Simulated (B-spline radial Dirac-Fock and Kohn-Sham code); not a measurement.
Th²⁺: photoemission with 12000 eV photons

System: Th²⁺, configuration [Rn] 5f1 6d1.

Input of the calculation (task.json; shells as n, l, electrons):

```json
{"items": [{
  "Z": 90,
  "q": 2,
  "cfg": [[1, 0, 2], [2, 0, 2], [2, 1, 6], [3, 0, 2], [3, 1, 6], [3, 2, 10], [4, 0, 2], [4, 1, 6], [4, 2, 10], [4, 3, 14], [5, 0, 2], [5, 1, 6], [5, 2, 10], [5, 3, 1], [6, 0, 2], [6, 1, 6], [6, 2, 1]],
  "A": 232,
  "rrms": 5.7848,
  "do": ["binding", "quiet", "photo", "scan"],
  "hv": [37.5, 203.0, 240.0, 710.0, 1253.6, 2000, 5200.0, 6000, 7900.0, 8047.8, 12000, 17479.3, 19800.0, 22162.9, 40000, 53600.0]
}]}
```

Launch: `python xray_run.py task.json out`

Calculated with a B-spline atomic structure program, using a relativistic central-field model (Hartree-Slater potential of the initial state, Latter tail, multipole expansion of the photon field, Dirac-Fock thresholds). The asymmetry parameter β is from the dipole term alone. Kinetic energies are from the vacuum level. Open shells are spread statistically over j, without multiplet splitting.

```tsv
subshell	electrons	binding (eV)	kinetic (eV)	σ (kb)	β
3s	2	5208.4	6791.6	3.76	1.86
3p1/2	2	4854.7	7145.3	5.23	1.59
3p3/2	4	4070.6	7929.4	9.02	1.71
3d3/2	4	3510.0	8490.0	5.38	1.31
3d5/2	6	3351.4	8648.6	6.77	1.17
4s	2	1353.2	10646.8	1.11	1.87
4p1/2	2	1194.5	10805.5	1.36	1.63
4p3/2	4	990.7	11009.3	2.25	1.76
4d3/2	4	735.9	11264.1	1.20	1.33
4d5/2	6	698.3	11301.7	1.51	1.14
4f5/2	6	361.9	11638.1	0.161	0.76
4f7/2	8	352.6	11647.4	0.192	0.72
5s	2	315.4	11684.6	0.283	1.87
5p1/2	2	252.9	11747.1	0.317	1.63
5p3/2	4	206.8	11793.2	0.513	1.77
5d3/2	4	112.3	11887.7	0.223	1.32
5d5/2	6	105.4	11894.6	0.276	1.13
5f5/2	0.43	17.29	11982.7	0.000993	0.75
5f7/2	0.57	16.82	11983.2	0.00116	0.71
6s	2	63.85	11936.1	0.0579	1.87
6p1/2	2	44.24	11955.8	0.0557	1.64
6p3/2	4	36.35	11963.6	0.0853	1.77
6d3/2	0.4	16.82	11983.2	0.00232	1.32
6d5/2	0.6	16.47	11983.5	0.00285	1.13
```

Branching ratios of the spin-orbit partners (statistical value in brackets): 3p 1.73 (2.00), 3d 1.26 (1.50), 4p 1.66 (2.00), 4d 1.25 (1.50), 4f 1.19 (1.33), 5p 1.62 (2.00), 5d 1.24 (1.50), 5f 1.17 (1.33), 6p 1.53 (2.00), 6d 1.23 (1.50).
